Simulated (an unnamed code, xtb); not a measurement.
## Isomers of C2HFSi in order of energy

4 gas-phase structures of C2HFSi, found in a search over its isomers (lower ones may exist). Each was relaxed with GFN2-xTB:

A. `[C]=C=[SiH]F`, a singlet
B. `C#C[Si]F`, a singlet
C. `FC#C[SiH]`, a singlet
D. `FC=C=[Si]`, a singlet

Task: Make a reasoned guess at their ranking by r2SCAN-D4/def2-SVP single-point energy.

Result: Calculated order at r2SCAN-D4/def2-SVP: B (0.0), D (40.8), A (43.3), C (60.4) kcal/mol.

Energies above the lowest of each column, in kcal/mol; the last columns are at PBE0-D3(BJ)/def2-SVP geometries and were run for some of them only (a dash: not run or not comparable):

| structure | GFN2-xTB | HF/STO-3G | r2SCAN-D4/def2-SVP | PBE0-D3(BJ)/def2-SVP | CCSD(T)/def2-TZVPP |
| --- | --- | --- | --- | --- | --- |
| B | 0.0 | 0.0 | 0.0 | 0.0 | 0.0 |
| D | 42.4 | 53.8 | 40.8 | 36.1 | 49.3 |
| A | 26.4 | 77.5 | 43.3 | 42.9 | 41.8 |
| C | 43.8 | 32.2 | 60.4 | – | – |

Every level run on B puts it lowest or level with the lowest. CCSD(T)/def2-TZVPP orders those it was run on as B (0.0), A (41.8), D (49.3) kcal/mol. Frequencies (PBE0-D3(BJ)/def2-SVP) were run for A, B, D alone.

Over these structures GFN2-xTB departs from r2SCAN-D4/def2-SVP by 8.8 kcal/mol on average once a common shift is removed. The r2SCAN-D4/def2-SVP energy: about 1.7 s on a shared host (unnamed code).

Hardware used for the timed runs behind this: one thread of AMD EPYC 7R43 (Zen 3). The machines were shared, and the unnamed code was a development build.
